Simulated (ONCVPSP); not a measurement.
# Building the ONCV potential for As (PBE, scalar-relativistic).

ONCVPSP 4.0.1 input, shortened (lines: element, Z, core and valence counts, functional; n l f; lmax; l rc ep ncon nbas qcut; lloc lpopt rc5 dvloc0; l nproj debl; icmod fcfact rcfact), PBE, scalar-relativistic:

```
  As 33.00    3    5        4      upf
    1    0    2.00
    2    0    2.00
    2    1    6.00
    3    0    2.00
    3    1    6.00
    3    2   10.00
    4    0    2.00
    4    1    1.00
    2
    0    0.95    0.00    4    7   16.20
    1    0.90    0.00    4    9   18.70
    2    0.90    0.00    5   10   16.30
    4    5    0.80    4.00
    0    2    3.00
    1    2    0.70
    2    2    1.60
    4    0.55    0.00
```

In the d channel the program set the typed energies aside and used -2.276, 0.250 Ha.

All-electron outer shells of the reference configuration (PBE, scalar-relativistic, ld1.x):

```csv
shell,level (eV),outermost node (bohr),outermost maximum (bohr)
2s,-1508.22,0.06,0.17
2p,-1325.14,–,0.14
3s,-211.66,0.25,0.52
3p,-155.03,0.22,0.52
3d,-61.94,–,0.47
4s,-33.45,0.73,1.57
4p,-22.67,0.77,1.83
```

Results:

| Item | Value |
| --- | --- |
| Cutoffs needed | 122 Ha and 180 Ha (the cutoffs (Ha) at which the residual kinetic energy of the hardest occupied pseudo-wave falls to 1 and 0.1 mHa per electron) |
| Ghost test | no bound ghost flagged; no localised positive-energy state flagged |
| Largest excitation error | -96 meV (all-electron minus pseudo) for 3s2 3p5 3d10 4s2 4p3, out of 4 test configurations |
| rms error of d²Exc/dni dnj | 1.76 mHa without and 1.14 mHa with the model core |

Generation and tests took about 12 s on one core of a shared server CPU.
